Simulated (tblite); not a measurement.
Level: GFN2-xTB in tblite, geometry and Hessian alike; calculated harmonic values, unscaled, isolated species. The method is semi-empirical: single wavenumbers can be off by several per cent or more. Modes of hydrogen on silicon and sulfur can be 10 to 20 % off. One conformer each. Thermal functions are those of the rigid rotor and harmonic oscillator, without mixing of conformers.

Question: Order these by their ideal-gas entropy at 500 K and 1 bar, highest first (cal/(mol K)).
A. `C1C[C@@H](CC=C1)C=C`
B. `Cc1[p-]c(C)cc1`
C. `COCCS`
D. `CC[C@@H](F)[C@H](F)C(=O)Cl`
E. `C1CCC([C@@H]2CC[SiH2]2)C1`

Answer: E (127.7), D (124.2), A (109.4), B (104.9), C (98.3).

```tsv
SMILES	atoms	mass (u)	symmetry number	modes under 300 cm⁻¹	ZPE (kcal/mol)	S translation (cal/(mol K))	S rotation	S vibration	S	Cp
C1CCC([C@@H]2CC[SiH2]2)C1	25	140.10	1	6	136.9	43.3	31.2	53.2	127.7	68.1
CC[C@@H](F)[C@H](F)C(=O)Cl	16	156.02	1	8	71.6	43.6	31.3	49.2	124.2	51.4
C=C[C@@H]1CC=CCC1	20	108.09	1	4	110.1	42.5	29.8	37.1	109.4	53.7
Cc1ccc(C)[p-]1	15	111.04	2	5	73.9	42.6	27.9	34.4	104.9	44.1
COCCS	13	92.03	1	5	65.5	42.1	28.3	28.0	98.3	36.9
```

Entropies and Cp are for 500 K and 1 bar.

Run times: 4 of the runs behind this (GFN2-xTB harmonic vibrations; inputs of 13 to 25 atoms) needed 0.19 to 2.2 s of wall time each, on one thread of various Arm Neoverse and Intel Xeon processors. The hosts were shared with other jobs, which can slow a run.
